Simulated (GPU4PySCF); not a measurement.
Computed shifts of a molecule C7H18O3Si, PBE/pcSseg-1 run with GPU4PySCF, GIAO, gas phase, atoms alike by connectivity averaged where their shifts nearly agree, in ppm (number of nuclei): ¹³C: 65.2 (1), 64.5 (1), 63.9 (1), 20.2 (3), -9.0 (1). ²⁹Si: -42.4 (1). ¹H: 4.16 (1), 4.16 (1), 4.06 (1), 4.01 (1), 3.88 (1), 3.82 (1), 1.27 (9), 0.00 (3). References: ¹³C against TMS (σ = 182.0 ppm); ¹⁷O against H2O (σ = 334.3 ppm); ²⁹Si against TMS (σ = 335.4 ppm); ¹H against TMS (σ = 31.49 ppm), references at their B3LYP-D3(BJ)/def2-TZVP geometries, non-relativistic (references run with PySCF on processors). The structure is a stationary point at r2SCAN-D4/def2-TZVP. The values are those of a single conformer.

Q: Which structure fits?
(A) CO[Si](OC)(OC)C(C)(C)C
(B) CO[Si](C)(OC)OC(C)(C)C
(C) CCO[Si](C)(OCC)OCC
(D) CCCC[Si](OC)(OC)OC

A: C, CCO[Si](C)(OCC)OCC
